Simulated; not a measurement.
Values are calculated unless marked as measured or tabulated.
Coulomb parameter of the 5d shell of the mercury ion Hg3+ in the model configuration [Xe] 4f14 5d7.5 6p1.5, as a second difference U = [E(n + 0.25) + E(n - 0.25) - 2 E(n)] / (0.25)^2 with all orbitals relaxed. "Bare": the charge of the atom changes with n. "Screened": the 6p shell takes up the change at fixed total charge, which measures U(5d,5d) + U(6p,6p) - 2 U(5d,6p). Level of theory: scalar-relativistic Kohn-Sham, PBE, spin-unpolarised, spherical densities, point nucleus (a radial shooting solver on a logarithmic mesh with Libxc functionals). Estimate both.

Answer. U(bare) = 14.440 eV, U(screened by 6p) = 2.642 eV, against the Slater integral F0(5d,5d) = 18.361 eV with frozen orbitals.

Time and hardware: 5 timed runs behind this took 0.23 to 0.24 s of wall time each (median 0.23 s), on one thread (processor not recorded).
